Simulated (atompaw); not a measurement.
## Bi: PAW (atompaw) pseudisation with LDA (PW92), scalar-relativistic reference atom.

bismuth (Bi), PAW, made with atompaw 4.2.0.5 (LDA (PW92), scalar-relativistic). Core [Xe] 4f14 5d10, reference 6s2 6p3. Waves: 6s (bound): rc 2.10 bohr; 6s channel at -0.4 Ry: rc 2.10 bohr; 6p (bound): rc 2.10 bohr; 6p channel at 0.8 Ry: rc 2.10 bohr; 6d channel at 0.45 Ry: rc 2.00 bohr; 6d channel at 1.3 Ry: rc 2.10 bohr. Local part: troulliermartins scheme with l = 3 at 1 Ry, radius 1.50 bohr. Core correction: smooth core density matched at 1.70 bohr. Augmentation charge: sinc compensation charge, radius 1.95 bohr; PAW radius 2.10 bohr; waves and projectors: custom rrkj gramschmidtortho.

Problem. Does the generator finish with these settings?

Solution. No. atompaw 4.2.0.5 stopped with "atompaw: The overlap operator has at least one negative eigenvalue!": the overlap operator built from these waves and projectors is not positive definite.

Cost: the atompaw run behind this lasted 41 s of wall time on one thread (processor not recorded).
